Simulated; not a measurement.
Species: Ti XIX. Configuration: [He] 2s2 (the NIST ground configuration).

All-electron calculation, Dirac Kohn-Sham, exchange-only PBE, spin-unpolarised, spherical densities, finite nucleus; Fermi nuclear charge, rms radius 3.5921 fm. Program: a radial shooting solver on a logarithmic mesh with Libxc functionals.

Energy parts (eV):
total: -15643.911
kinetic: 15854.080
electron-nucleus: -32407.004
Hartree: 1383.873
exchange: -474.859

Orbitals (lengths in bohr, moments of r in powers of bohr; r(max) is where P^2 peaks):
\begin{tabular}{lrrrrr}
orbital & occ. & eigenvalue (eV) & <1/r> & <r^4> & r(max) \\ \hline
1s1/2 & 2 & -5885.498 & 21.91 & 0.0001045 & 0.04544 \\
2s1/2 & 2 & -1309.723 & 5.158 & 0.01614 & 0.2502 \\
\end{tabular}

The highest occupied level is 2s1/2 at -1309.7 eV. For comparison, the ionisation energy in NIST's Atomic Spectra Database is 1346.3 eV (semi-empirical). In exact Kohn-Sham theory the highest level is minus the ionisation energy, but local and semilocal functionals leave it too shallow, through self-interaction and a potential that decays too fast; potentials with the right tail come closer. The density falls to 0.001 e/bohr^3 at r = 0.86 bohr.

Time and hardware: the calculation behind this took 0.02 s of wall time on one thread (processor not recorded).
